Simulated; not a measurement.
Species: nanodot Si35H35(tert-butyl), monohydride site nearest the centre (charge 0, multiplicity 1).

All values below come from PBE-D3(BJ)/def2-SVP. No frequencies were computed at this level.

Input:
```yaml
crystal:
  periodic: [false, false, false]
  atoms:
    - { symbol: Si, position_ang: [0.618344, 0.606617, -0.240402] }
    - { symbol: Si, position_ang: [-0.760936, -0.755658, 1.134582] }
    - { symbol: Si, position_ang: [-0.751105, 2.00146, -1.549317] }
    - { symbol: Si, position_ang: [1.947379, -0.731245, -1.54191] }
    - { symbol: Si, position_ang: [1.948989, 1.930989, 1.165929] }
    - { symbol: Si, position_ang: [-2.095219, -2.073909, -0.219256] }
    - { symbol: Si, position_ang: [-2.108501, 0.566264, -2.953326] }
    - { symbol: Si, position_ang: [-2.096766, 0.617459, 2.478311] }
    - { symbol: Si, position_ang: [-2.101179, 3.326572, -0.198559] }
    - { symbol: Si, position_ang: [0.587262, -2.153133, -2.947377] }
    - { symbol: Si, position_ang: [0.606852, -2.111326, 2.4705] }
    - { symbol: Si, position_ang: [0.582936, 3.332152, -2.919062] }
    - { symbol: Si, position_ang: [0.613528, 3.250083, 2.504098] }
    - { symbol: Si, position_ang: [3.316828, -2.101638, -0.220106] }
    - { symbol: Si, position_ang: [3.339623, 0.606122, -2.892109] }
    - { symbol: Si, position_ang: [3.281568, 0.568626, 2.524962] }
    - { symbol: Si, position_ang: [3.299683, 3.322506, -0.20674] }
    - { symbol: Si, position_ang: [-3.462168, -0.742333, -1.562507] }
    - { symbol: Si, position_ang: [-3.456007, 1.960579, 1.145116] }
    - { symbol: Si, position_ang: [-0.73691, -3.469563, -1.555578] }
    - { symbol: Si, position_ang: [-0.75633, -0.74598, -4.32822] }
    - { symbol: Si, position_ang: [-0.761038, 1.958691, 3.843308] }
    - { symbol: Si, position_ang: [-0.773009, 4.692536, 1.164426] }
    - { symbol: Si, position_ang: [1.944901, -3.489278, 1.189153] }
    - { symbol: Si, position_ang: [1.957103, -0.743843, 3.869848] }
    - { symbol: Si, position_ang: [1.965522, 1.97045, -4.26191] }
    - { symbol: Si, position_ang: [1.977919, 4.709048, -1.554044] }
    - { symbol: Si, position_ang: [4.697924, -0.761878, 1.146817] }
    - { symbol: Si, position_ang: [4.663292, 1.967837, -1.556795] }
    - { symbol: Si, position_ang: [-4.811312, 0.603637, -0.205953] }
    - { symbol: Si, position_ang: [0.617845, -4.82077, -0.215232] }
    - { symbol: Si, position_ang: [0.618622, 0.579243, -5.645839] }
    - { symbol: Si, position_ang: [0.633778, 0.594074, 5.225723] }
    - { symbol: Si, position_ang: [0.559192, 6.0304, -0.175656] }
    - { symbol: Si, position_ang: [6.04582, 0.618037, -0.208004] }
    - { symbol: H, position_ang: [-2.929168, 1.47955, -3.787605] }
    - { symbol: H, position_ang: [-2.977425, -0.215327, 3.343192] }
    - { symbol: H, position_ang: [-2.956534, 4.163901, -1.040614] }
    - { symbol: H, position_ang: [1.435115, -2.922238, -3.742783] }
    - { symbol: H, position_ang: [-0.233826, -2.943773, 3.383913] }
    - { symbol: H, position_ang: [-0.175763, 4.140672, -3.796464] }
    - { symbol: H, position_ang: [1.441976, 4.156145, 3.390436] }
    - { symbol: H, position_ang: [4.164436, -2.963233, -1.067144] }
    - { symbol: H, position_ang: [4.149505, -0.241981, -3.780685] }
    - { symbol: H, position_ang: [4.177831, 1.441767, 3.336959] }
    - { symbol: H, position_ang: [4.171988, 4.18761, 0.623835] }
    - { symbol: H, position_ang: [-4.324455, -1.59264, -2.436323] }
    - { symbol: H, position_ang: [-4.306901, 2.773956, 2.007589] }
    - { symbol: H, position_ang: [-1.579973, -4.284259, -2.402277] }
    - { symbol: H, position_ang: [-1.577601, -1.61228, -5.137126] }
    - { symbol: H, position_ang: [-1.648851, 2.805858, 4.70482] }
    - { symbol: H, position_ang: [-1.641714, 5.540165, 1.953978] }
    - { symbol: H, position_ang: [2.796877, -4.32948, 1.999097] }
    - { symbol: H, position_ang: [2.78241, -1.567166, 4.705318] }
    - { symbol: H, position_ang: [2.789231, 2.787703, -5.137416] }
    - { symbol: H, position_ang: [2.818029, 5.507023, -2.412548] }
    - { symbol: H, position_ang: [5.537759, -1.564311, 1.99128] }
    - { symbol: H, position_ang: [5.517076, 2.79446, -2.403572] }
    - { symbol: H, position_ang: [-5.696432, 1.460119, -1.055774] }
    - { symbol: H, position_ang: [-5.674888, -0.249519, 0.638536] }
    - { symbol: H, position_ang: [1.434884, -5.635101, -1.058851] }
    - { symbol: H, position_ang: [-0.212025, -5.646759, 0.628152] }
    - { symbol: H, position_ang: [1.421363, -0.285853, -6.506917] }
    - { symbol: H, position_ang: [-0.217714, 1.42957, -6.475837] }
    - { symbol: H, position_ang: [1.415206, 1.460764, 6.055163] }
    - { symbol: H, position_ang: [-0.227884, -0.218504, 6.057199] }
    - { symbol: H, position_ang: [1.445201, 6.86953, 0.640523] }
    - { symbol: H, position_ang: [-0.239386, 6.882518, -1.050967] }
    - { symbol: H, position_ang: [6.869831, 1.422405, 0.651048] }
    - { symbol: H, position_ang: [6.844334, -0.262015, -1.051082] }
    - { symbol: C, position_ang: [-3.18377, -3.191488, 0.833926] }
    - { symbol: C, position_ang: [-3.168295, -2.647548, 2.319587] }
    - { symbol: C, position_ang: [-2.665921, -4.64551, 0.881983] }
    - { symbol: C, position_ang: [-4.673174, -3.193965, 0.327667] }
    - { symbol: H, position_ang: [-3.833493, -3.312725, 2.965862] }
    - { symbol: H, position_ang: [-2.198028, -2.636218, 2.755469] }
    - { symbol: H, position_ang: [-3.587567, -1.672382, 2.35494] }
    - { symbol: H, position_ang: [-1.656981, -4.713292, 1.23361] }
    - { symbol: H, position_ang: [-2.648139, -5.082585, -0.166216] }
    - { symbol: H, position_ang: [-3.270211, -5.298514, 1.502587] }
    - { symbol: H, position_ang: [-4.673246, -3.593983, -0.699704] }
    - { symbol: H, position_ang: [-5.077772, -2.175551, 0.345681] }
    - { symbol: H, position_ang: [-5.315334, -3.825211, 0.976864] }
basis:
  gaussian: { orbitals: def2-svp }
hamiltonian:
  xc: pbe
  dispersion: d3bj
relax:
  max_steps: 150
  f_tol: 0.02
scf:
  lower_state_search: "off"
```

Output:

```
[...]
reference -280359.99841668 eV, -10303.0399069807 hartree; 279, 279 occupied and 627, 627 virtual orbitals, 10044 factors
relax step   3: F+E_penalty+E_count = -280367.01591432 eV  Δ(F+E_penalty+E_count) = -2.781e-1 eV  max|allowed force component| = 2.970e-1 eV/Å  Δτ_max = 0.1950 Å  (21 SCF iters, accepted)
these checks for a lower state are left out or cut short: stability, starts, cluster_reference, orbital_swaps, neighbouring_geometries, increment
10044 factors; their error is unknown
mean field -280360.06355332 eV, -10303.0423007081 hartree, gradient 3.4e-6 eV, S^2 0.000000; 0 other end points of the search recorded, 0 dependent functions left out
reference -280360.06366107 eV, -10303.0423046679 hartree; 279, 279 occupied and 627, 627 virtual orbitals, 10044 factors
relax step   4: F+E_penalty+E_count = -280367.07641673 eV  Δ(F+E_penalty+E_count) = -6.050e-2 eV  max|allowed force component| = 6.046e-2 eV/Å  Δτ_max = 0.1750 Å  (21 SCF iters, accepted)
these checks for a lower state are left out or cut short: stability, starts, cluster_reference, orbital_swaps, neighbouring_geometries, increment
10044 factors; their error is unknown
mean field -280360.08740095 eV, -10303.0431770922 hartree, gradient 3.6e-6 eV, S^2 0.000000; 0 other end points of the search recorded, 0 dependent functions left out
reference -280360.08750906 eV, -10303.0431810653 hartree; 279, 279 occupied and 627, 627 virtual orbitals, 10044 factors
relax step   5: F+E_penalty+E_count = -280367.10088563 eV  Δ(F+E_penalty+E_count) = -2.447e-2 eV  max|allowed force component| = 1.194e-1 eV/Å  Δτ_max = 0.1951 Å  (20 SCF iters, accepted)
these checks for a lower state are left out or cut short: stability, starts, cluster_reference, orbital_swaps, neighbouring_geometries, increment
10044 factors; their error is unknown
mean field evaluation 64: about -280361.2166 eV, gradient 1.5e-1 eV
mean field -280360.09907469 eV, -10303.0436060944 hartree, gradient 3.1e-6 eV, S^2 0.000000; 0 other end points of the search recorded, 0 dependent functions left out
reference -280360.09918288 eV, -10303.0436100703 hartree; 279, 279 occupied and 627, 627 virtual orbitals, 10044 factors
relax step   6: F+E_penalty+E_count = -280367.11259742 eV  Δ(F+E_penalty+E_count) = -1.171e-2 eV  max|allowed force component| = 1.803e-1 eV/Å  Δτ_max = 0.1711 Å  (20 SCF iters, accepted)
these checks for a lower state are left out or cut short: stability, starts, cluster_reference, orbital_swaps, neighbouring_geometries, increment
10044 factors; their error is unknown
mean field -280360.10693101 eV, -10303.0438948089 hartree, gradient 2.8e-6 eV, S^2 0.000000; 0 other end points of the search recorded, 0 dependent functions left out
reference -280360.10703911 eV, -10303.0438987815 hartree; 279, 279 occupied and 627, 627 virtual orbitals, 10044 factors
relax step   7: F+E_penalty+E_count = -280367.12366908 eV  Δ(F+E_penalty+E_count) = -1.107e-2 eV  max|allowed force component| = 1.182e-1 eV/Å  Δτ_max = 0.0788 Å  (21 SCF iters, accepted)
these checks for a lower state are left out or cut short: stability, starts, cluster_reference, orbital_swaps, neighbouring_geometries, increment
10044 factors; their error is unknown
mean field -280360.10972044 eV, -10303.0439973186 hartree, gradient 2.8e-6 eV, S^2 0.000000; 0 other end points of the search recorded, 0 dependent functions left out
reference -280360.10982832 eV, -10303.0440012831 hartree; 279, 279 occupied and 627, 627 virtual orbitals, 10044 factors
relax step   8: F+E_penalty+E_count = -280367.13077562 eV  Δ(F+E_penalty+E_count) = -7.107e-3 eV  max|allowed force component| = 4.761e-2 eV/Å  Δτ_max = 0.1149 Å  (21 SCF iters, accepted)
these checks for a lower state are left out or cut short: stability, starts, cluster_reference, orbital_swaps, neighbouring_geometries, increment
10044 factors; their error is unknown
mean field -280360.11037211 eV, -10303.0440212668 hartree, gradient 2.8e-6 eV, S^2 0.000000; 0 other end points of the search recorded, 0 dependent functions left out
reference -280360.11047995 eV, -10303.0440252300 hartree; 279, 279 occupied and 627, 627 virtual orbitals, 10044 factors
relax step   9: F+E_penalty+E_count = -280367.13258200 eV  Δ(F+E_penalty+E_count) = -1.806e-3 eV  max|allowed force component| = 3.137e-2 eV/Å  Δτ_max = 0.0491 Å  (21 SCF iters, accepted)
these checks for a lower state are left out or cut short: stability, starts, cluster_reference, orbital_swaps, neighbouring_geometries, increment
10044 factors; their error is unknown
mean field evaluation 96: about -280360.1125 eV, gradient 2.2e-6 eV
mean field -280360.11245394 eV, -10303.0440977726 hartree, gradient 2.8e-6 eV, S^2 0.000000; 0 other end points of the search recorded, 0 dependent functions left out
reference -280360.11256180 eV, -10303.0441017364 hartree; 279, 279 occupied and 627, 627 virtual orbitals, 10044 factors
relax step  10: F+E_penalty+E_count = -280367.13334054 eV  Δ(F+E_penalty+E_count) = -7.585e-4 eV  max|allowed force component| = 1.438e-2 eV/Å  Δτ_max = 0.0216 Å  (23 SCF iters, accepted)
Total energy: -280367.13344840 eV, -10303.3021145600 hartree
Atom 0 at     0.581875     0.588066    -0.171386 Å, force    -0.000532    -0.000470     0.001685 eV/Å
Atom 1 at    -0.788690    -0.771201     1.193037 Å, force    -0.002740    -0.000426     0.001319 eV/Å
Atom 2 at    -0.740583     1.987075    -1.517070 Å, force    -0.001177     0.000097     0.001503 eV/Å
Atom 3 at     1.929542    -0.748088    -1.556041 Å, force     0.000448     0.001001     0.000173 eV/Å
Atom 4 at     1.986590     1.944261     1.140918 Å, force    -0.001125    -0.001153    -0.002872 eV/Å
Atom 5 at    -2.178949    -2.147544    -0.142502 Å, force     0.001919     0.007304    -0.000309 eV/Å
Atom 6 at    -2.126583     0.647347    -2.861111 Å, force     0.000366    -0.002487    -0.001615 eV/Å
Atom 7 at    -2.046170     0.682564     2.568673 Å, force    -0.001342    -0.001267    -0.003429 eV/Å
Atom 8 at    -2.064277     3.367706    -0.145772 Å, force    -0.000548     0.000243     0.002861 eV/Å
Atom 9 at     0.540555    -2.076295    -2.916276 Å, force    -0.002090     0.002057    -0.000836 eV/Å
Atom 10 at     0.623838    -2.111097     2.519870 Å, force     0.001985     0.001795    -0.002008 eV/Å
Atom 11 at     0.618131     3.329285    -2.894291 Å, force    -0.001138    -0.003045    -0.001383 eV/Å
Atom 12 at     0.699059     3.358831     2.508991 Å, force    -0.001020    -0.000053    -0.000888 eV/Å
Atom 13 at     3.309953    -2.100731    -0.210133 Å, force    -0.000801     0.002781     0.000907 eV/Å
Atom 14 at     3.286467     0.599417    -2.929790 Å, force     0.000281    -0.002142    -0.001447 eV/Å
Atom 15 at     3.360239     0.590825     2.489409 Å, force    -0.000932     0.000425    -0.000486 eV/Å
Atom 16 at     3.345049     3.290541    -0.234016 Å, force     0.000102    -0.002404     0.001558 eV/Å
Atom 17 at    -3.479902    -0.711886    -1.496050 Å, force     0.001187    -0.003075     0.004958 eV/Å
Atom 18 at    -3.437444     2.019924     1.215605 Å, force     0.000053    -0.002122     0.000865 eV/Å
Atom 19 at    -0.791890    -3.450127    -1.544732 Å, force    -0.000816    -0.002532     0.003065 eV/Å
Atom 20 at    -0.806069    -0.698991    -4.270804 Å, force     0.001554    -0.000159    -0.004022 eV/Å
Atom 21 at    -0.641585     2.024279     3.901413 Å, force     0.000886    -0.001950     0.000183 eV/Å
Atom 22 at    -0.673415     4.735465     1.177459 Å, force    -0.000589     0.001872    -0.000414 eV/Å
Atom 23 at     1.957345    -3.481078     1.138530 Å, force     0.000174    -0.002072     0.000855 eV/Å
Atom 24 at     2.008396    -0.759265     3.867103 Å, force     0.001387     0.002213     0.001472 eV/Å
Atom 25 at     1.937814     1.968264    -4.292611 Å, force     0.002357     0.003533    -0.004573 eV/Å
Atom 26 at     2.000206     4.695087    -1.563787 Å, force     0.002764     0.003481    -0.002597 eV/Å
Atom 27 at     4.717956    -0.757734     1.116952 Å, force     0.004158     0.000610    -0.000002 eV/Å
Atom 28 at     4.700801     1.937084    -1.603617 Å, force     0.000322     0.002978    -0.001251 eV/Å
Atom 29 at    -4.821559     0.710701    -0.176003 Å, force    -0.001391     0.000230    -0.000478 eV/Å
Atom 30 at     0.733305    -4.817762    -0.368375 Å, force    -0.003362     0.000630     0.001992 eV/Å
Atom 31 at     0.551388     0.638017    -5.655625 Å, force    -0.001775    -0.002902     0.002419 eV/Å
Atom 32 at     0.682878     0.615298     5.248779 Å, force    -0.001129     0.002155     0.003702 eV/Å
Atom 33 at     0.671562     6.088003    -0.205400 Å, force     0.000540    -0.001012     0.001327 eV/Å
Atom 34 at     6.081825     0.586901    -0.254753 Å, force    -0.002736    -0.000203    -0.000217 eV/Å
Atom 35 at    -3.009000     1.549750    -3.694412 Å, force     0.000361    -0.000218    -0.000484 eV/Å
Atom 36 at    -2.900566    -0.112746     3.525566 Å, force     0.000019     0.001452     0.002081 eV/Å
Atom 37 at    -2.927100     4.236038    -1.033663 Å, force     0.001030    -0.000691    -0.001562 eV/Å
Atom 38 at     1.418994    -2.945842    -3.787735 Å, force    -0.000038     0.000451    -0.000429 eV/Å
Atom 39 at    -0.229486    -2.968739     3.428514 Å, force     0.003257    -0.000151     0.001032 eV/Å
Atom 40 at    -0.292109     4.192743    -3.738705 Å, force    -0.000073     0.000634     0.001325 eV/Å
Atom 41 at     1.636154     4.212795     3.332680 Å, force     0.000400    -0.001618     0.000915 eV/Å
Atom 42 at     4.149572    -2.972954    -1.116381 Å, force    -0.001025    -0.000266    -0.000116 eV/Å
Atom 43 at     4.118752    -0.318519    -3.796747 Å, force    -0.000337     0.000097    -0.001097 eV/Å
Atom 44 at     4.223226     1.488555     3.347233 Å, force     0.000224    -0.001074     0.000685 eV/Å
Atom 45 at     4.217539     4.129938     0.672426 Å, force    -0.001521     0.000779     0.001303 eV/Å
Atom 46 at    -4.364921    -1.536995    -2.404190 Å, force     0.000454     0.002122    -0.001466 eV/Å
Atom 47 at    -4.280679     2.909230     2.102008 Å, force    -0.000663    -0.000623    -0.000509 eV/Å
Atom 48 at    -1.667324    -4.315869    -2.426392 Å, force     0.002296     0.000078    -0.000691 eV/Å
Atom 49 at    -1.711304    -1.572375    -5.110653 Å, force     0.000244    -0.000812     0.001171 eV/Å
Atom 50 at    -1.512934     2.904257     4.769918 Å, force     0.000715    -0.000807     0.000970 eV/Å
Atom 51 at    -1.532264     5.596898     2.076202 Å, force     0.000568    -0.002070     0.000413 eV/Å
Atom 52 at     2.844770    -4.342566     2.009128 Å, force    -0.000124    -0.000591    -0.000566 eV/Å
Atom 53 at     2.890682    -1.650581     4.712581 Å, force    -0.000566     0.000407     0.000765 eV/Å
Atom 54 at     2.824949     2.847856    -5.144918 Å, force     0.000313     0.000692     0.000648 eV/Å
Atom 55 at     2.889235     5.528396    -2.459512 Å, force    -0.000679    -0.000878    -0.000964 eV/Å
Atom 56 at     5.571488    -1.654179     1.985947 Å, force    -0.001545    -0.000259     0.001081 eV/Å
Atom 57 at     5.541290     2.817364    -2.501147 Å, force    -0.001727     0.000362    -0.001325 eV/Å
Atom 58 at    -5.619253     1.626689    -1.073221 Å, force     0.004302     0.002362    -0.002660 eV/Å
Atom 59 at    -5.803758    -0.082835     0.652281 Å, force    -0.002686     0.003829    -0.001279 eV/Å
Atom 60 at     1.717632    -5.388853    -1.362146 Å, force     0.001622     0.000509    -0.001593 eV/Å
Atom 61 at     0.066656    -5.976351     0.328312 Å, force     0.000183    -0.001466     0.001294 eV/Å
Atom 62 at     1.394895    -0.240554    -6.547366 Å, force     0.000779     0.001939    -0.000307 eV/Å
Atom 63 at    -0.307022     1.517262    -6.532245 Å, force     0.000924     0.001817     0.001747 eV/Å
Atom 64 at     1.569653     1.439433     6.150418 Å, force     0.001100    -0.000331    -0.000319 eV/Å
Atom 65 at    -0.210624    -0.237094     6.117701 Å, force     0.000684    -0.000793    -0.000291 eV/Å
Atom 66 at     1.551402     6.973811     0.642917 Å, force     0.000196    -0.000134     0.000329 eV/Å
Atom 67 at    -0.196334     6.970168    -1.069734 Å, force     0.001056    -0.000490    -0.000675 eV/Å
Atom 68 at     6.972406     1.458228     0.597530 Å, force     0.000178    -0.001303    -0.000937 eV/Å
Atom 69 at     6.959228    -0.285736    -1.119039 Å, force    -0.001058     0.000425    -0.001004 eV/Å
Atom 70 at    -3.347674    -3.323343     0.898856 Å, force    -0.014385    -0.009904     0.009807 eV/Å
Atom 71 at    -3.887750    -2.568215     2.122477 Å, force     0.005960    -0.006240    -0.013756 eV/Å
Atom 72 at    -2.551815    -4.554019     1.362606 Å, force    -0.001023     0.006498    -0.000347 eV/Å
Atom 73 at    -4.510426    -3.767263    -0.006682 Å, force     0.012112     0.006743     0.004113 eV/Å
Atom 74 at    -4.625610    -3.201060     2.664197 Å, force    -0.001430    -0.000545     0.000767 eV/Å
Atom 75 at    -3.078733    -2.315688     2.836439 Å, force    -0.000666     0.001282     0.001551 eV/Å
Atom 76 at    -4.402221    -1.625313     1.845356 Å, force    -0.000481    -0.001439    -0.000589 eV/Å
Atom 77 at    -1.644801    -4.276350     1.939076 Å, force    -0.002878     0.001083     0.000044 eV/Å
Atom 78 at    -2.232764    -5.186735     0.510293 Å, force     0.001188    -0.001294    -0.002933 eV/Å
Atom 79 at    -3.183670    -5.186979     2.024761 Å, force    -0.001745     0.000105    -0.000245 eV/Å
Atom 80 at    -4.153194    -4.248550    -0.940949 Å, force     0.000377    -0.001483     0.001341 eV/Å
Atom 81 at    -5.162425    -2.916247    -0.291821 Å, force    -0.000014    -0.000550    -0.000137 eV/Å
Atom 82 at    -5.145411    -4.506868     0.529823 Å, force    -0.001117    -0.001565     0.000879 eV/Å
Dipole moment:    -0.235707    -0.227868     0.117125 e Å
Checks for a lower state left out: stability, starts, cluster_reference, orbital_swaps, neighbouring_geometries, increment
```

Cost: roughly 40 core-minutes.
